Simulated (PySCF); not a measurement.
PySCF input (CCSD(T)/cc-pVDZ):

```python
from pyscf import gto, scf, mp, cc as ccmod

mol = gto.M(
    atom='''
    Si   -0.01014766    0.01439914    0.63311610
    F     1.06775889   -0.71365869   -0.45945974
    F    -1.05197364    0.69126002   -0.52538753
    ''',
    basis='cc-pvdz',
    charge=-1,
    spin=1,
    verbose=4,
)

mf = scf.UHF(mol)
mf.conv_tol = 1e-10
mf.max_cycle = 100
mf.kernel()
mo, _, stable, _ = mf.stability(return_status=True)
if not stable:
    mf.kernel(mf.make_rdm1(mo, mf.mo_occ))
mp2 = mp.MP2(mf, frozen=7).run()
cc = ccmod.CCSD(mf, frozen=7)
cc.max_cycle = 100
cc.kernel()
et = cc.ccsd_t()
print(f'E(CCSD(T)) = {cc.e_tot + et:.9f}')
```

Output:

```
PySCF version 2.14.0

[INPUT] verbose = 4
[INPUT] num. atoms = 3
[INPUT] num. electrons = 33
[INPUT] charge = -1
[INPUT] spin (= nelec alpha-beta = 2S) = 1
[INPUT] symmetry False subgroup None
[INPUT] Mole.unit = angstrom
[INPUT] Symbol           X                Y                Z      unit          X                Y                Z       unit  Magmom
[INPUT]  1 Si    -0.010147660000   0.014399140000   0.633116100000 AA   -0.019176298205   0.027210431029   1.196416034053 Bohr   0.0
[INPUT]  2 F      1.067758890000  -0.713658690000  -0.459459740000 AA    2.017771869170  -1.348619470516  -0.868253073864 Bohr   0.0
[INPUT]  3 F     -1.051973640000   0.691260020000  -0.525387530000 AA   -1.987942069862   1.306292118661  -0.992838540962 Bohr   0.0

nuclear repulsion = 95.3510218575661
number of shells = 15
number of NR pGTOs = 93
number of NR cGTOs = 46
basis = cc-pvdz
ecp = {}

******** <class 'pyscf.scf.uhf.UHF'> ********
method = UHF
initial guess = minao
damping factor = 0
level_shift factor = 0
DIIS = <class 'pyscf.scf.diis.CDIIS'>
diis_start_cycle = 1
diis_space = 8
diis_damp = 0
SCF conv_tol = 1e-10
SCF conv_tol_grad = None
SCF max_cycles = 100
direct_scf = True
direct_scf_tol = 1e-13
number electrons alpha = 17  beta = 16
Set gradient conv threshold to 1e-05
init E= -487.602404576266
  alpha nocc = 17  HOMO = -0.0206105544375825  LUMO = 0.0843212095950054
  beta  nocc = 16  HOMO = -0.319337650695381  LUMO = -0.0206105544375825

WARN: HOMO -0.0206105544375825 >= LUMO -0.0206105544375825

cycle= 1 E= -487.793419094493  delta_E= -0.191  |g|= 0.483  |ddm|= 1.13
  alpha nocc = 17  HOMO = 0.00289293657914769  LUMO = 0.375369927424026
  beta  nocc = 16  HOMO = -0.118695792051763  LUMO = 0.318253013829966
  HOMO = 0.00289293657915  LUMO = 0.31825301383  gap/eV = 8.58138
cycle= 2 E= -487.852687950929  delta_E= -0.0593  |g|= 0.314  |ddm|= 0.467
  alpha nocc = 17  HOMO = -0.00322516907095682  LUMO = 0.376276501291549
  beta  nocc = 16  HOMO = -0.125283417208918  LUMO = 0.323208350994257
  HOMO = -0.00322516907096  LUMO = 0.323208350994  gap/eV = 8.88271
cycle= 3 E= -487.883549989094  delta_E= -0.0309  |g|= 0.0258  |ddm|= 0.159
  alpha nocc = 17  HOMO = -0.0101564665175422  LUMO = 0.377053867654497
  beta  nocc = 16  HOMO = -0.126448678896482  LUMO = 0.326681210253514
  HOMO = -0.0101564665175  LUMO = 0.326681210254  gap/eV = 9.16582
cycle= 4 E= -487.884790595297  delta_E= -0.00124  |g|= 0.00897  |ddm|= 0.0658
  alpha nocc = 17  HOMO = -0.0126743750700946  LUMO = 0.37658403354631
  beta  nocc = 16  HOMO = -0.126801074175347  LUMO = 0.328323934050299
  HOMO = -0.0126743750701  LUMO = 0.32832393405  gap/eV = 9.27904
cycle= 5 E= -487.8850119528  delta_E= -0.000221  |g|= 0.00371  |ddm|= 0.0271
  alpha nocc = 17  HOMO = -0.0135411803378584  LUMO = 0.376803421203523
  beta  nocc = 16  HOMO = -0.127201145538402  LUMO = 0.329388509358663
  HOMO = -0.0135411803379  LUMO = 0.329388509359  gap/eV = 9.33159
cycle= 6 E= -487.885058518194  delta_E= -4.66e-05  |g|= 0.00115  |ddm|= 0.0148
  alpha nocc = 17  HOMO = -0.0137902569967494  LUMO = 0.376801652911042
  beta  nocc = 16  HOMO = -0.127517540882644  LUMO = 0.329522836046751
  HOMO = -0.0137902569967  LUMO = 0.329522836047  gap/eV = 9.34203
cycle= 7 E= -487.885062382232  delta_E= -3.86e-06  |g|= 0.000323  |ddm|= 0.00473
  alpha nocc = 17  HOMO = -0.0138000691091857  LUMO = 0.376815316049822
  beta  nocc = 16  HOMO = -0.127537881145128  LUMO = 0.329547270364536
  HOMO = -0.0138000691092  LUMO = 0.329547270365  gap/eV = 9.34296
cycle= 8 E= -487.885062579991  delta_E= -1.98e-07  |g|= 9.54e-05  |ddm|= 0.000968
  alpha nocc = 17  HOMO = -0.0138119874666156  LUMO = 0.376811475230522
  beta  nocc = 16  HOMO = -0.127547341201501  LUMO = 0.329544718090734
  HOMO = -0.0138119874666  LUMO = 0.329544718091  gap/eV = 9.34321
cycle= 9 E= -487.885062593085  delta_E= -1.31e-08  |g|= 3.04e-05  |ddm|= 0.000182
  alpha nocc = 17  HOMO = -0.0138082182527803  LUMO = 0.376812428677649
  beta  nocc = 16  HOMO = -0.127539329578335  LUMO = 0.329547361764686
  HOMO = -0.0138082182528  LUMO = 0.329547361765  gap/eV = 9.34318
cycle= 10 E= -487.885062594433  delta_E= -1.35e-09  |g|= 8.54e-06  |ddm|= 5.73e-05
  alpha nocc = 17  HOMO = -0.0138084280561968  LUMO = 0.376811618524658
  beta  nocc = 16  HOMO = -0.127539576154192  LUMO = 0.329546215559498
  HOMO = -0.0138084280562  LUMO = 0.329546215559  gap/eV = 9.34316
cycle= 11 E= -487.885062594529  delta_E= -9.64e-11  |g|= 2.24e-06  |ddm|= 1.59e-05
  alpha nocc = 17  HOMO = -0.0138080721648119  LUMO = 0.376811726991119
  beta  nocc = 16  HOMO = -0.127539490626662  LUMO = 0.329546263034001
  HOMO = -0.0138080721648  LUMO = 0.329546263034  gap/eV = 9.34315
Extra cycle  E= -487.885062594533  delta_E= -3.87e-12  |g|= 1.18e-06  |ddm|= 2.59e-06
converged SCF energy = -487.885062594533  <S^2> = 0.77782463  2S+1 = 2.0276337
uhf_internal: lowest eigs of H = [0.21222331 0.24150623 0.25231572]
<class 'pyscf.scf.uhf.UHF'> wavefunction is stable in the internal stability analysis

******** <class 'pyscf.mp.ump2.UMP2'> ********
nocc = (np.int64(10), np.int64(9)), nmo = (39, 39)
frozen orbitals 7
E(UMP2) = -488.332614699146  E_corr = -0.447552104612901
E(SCS-UMP2) = -488.317510663904  E_corr = -0.43244806937148
E_corr(same-spin) = -0.12070898788154
E_corr(oppo-spin) = -0.326843116731361

******** <class 'pyscf.cc.uccsd.UCCSD'> ********
CC2 = 0
CCSD nocc = (np.int64(10), np.int64(9)), nmo = (39, 39)
frozen orbitals 7
max_cycle = 100
direct = 0
conv_tol = 1e-07
conv_tol_normt = 1e-06
diis_space = 6
diis_start_cycle = 0
diis_start_energy_diff = 1e+09
Init t2, MP2 energy = -0.447552113998618
Init E_corr(UCCSD) = -0.447552113999487
cycle = 1  E_corr(UCCSD) = -0.448852161722384  dE = -0.00130004772  norm(t1,t2) = 0.0876253
cycle = 2  E_corr(UCCSD) = -0.459825492626303  dE = -0.0109733309  norm(t1,t2) = 0.0293592
cycle = 3  E_corr(UCCSD) = -0.460492451389672  dE = -0.000666958763  norm(t1,t2) = 0.0179201
cycle = 4  E_corr(UCCSD) = -0.462906371093783  dE = -0.0024139197  norm(t1,t2) = 0.00876101
cycle = 5  E_corr(UCCSD) = -0.4628035044998  dE = 0.000102866594  norm(t1,t2) = 0.00251516
cycle = 6  E_corr(UCCSD) = -0.462708387336378  dE = 9.51171634e-05  norm(t1,t2) = 0.000934735
cycle = 7  E_corr(UCCSD) = -0.462730487700648  dE = -2.21003643e-05  norm(t1,t2) = 0.00030376
cycle = 8  E_corr(UCCSD) = -0.46273545930415  dE = -4.9716035e-06  norm(t1,t2) = 9.74831e-05
cycle = 9  E_corr(UCCSD) = -0.462735975694923  dE = -5.16390772e-07  norm(t1,t2) = 3.98114e-05
cycle = 10  E_corr(UCCSD) = -0.462735231926029  dE = 7.43768893e-07  norm(t1,t2) = 1.43564e-05
cycle = 11  E_corr(UCCSD) = -0.46273536249559  dE = -1.3056956e-07  norm(t1,t2) = 4.12389e-06
cycle = 12  E_corr(UCCSD) = -0.462735295287012  dE = 6.72085771e-08  norm(t1,t2) = 1.43109e-06
cycle = 13  E_corr(UCCSD) = -0.462735279395081  dE = 1.58919313e-08  norm(t1,t2) = 5.77662e-07
UCCSD converged
E(UCCSD) = -488.347797873928  E_corr = -0.4627352793950812
UCCSD(T) correction = -0.00745818553713572
E(CCSD(T)) = -488.355256059
```
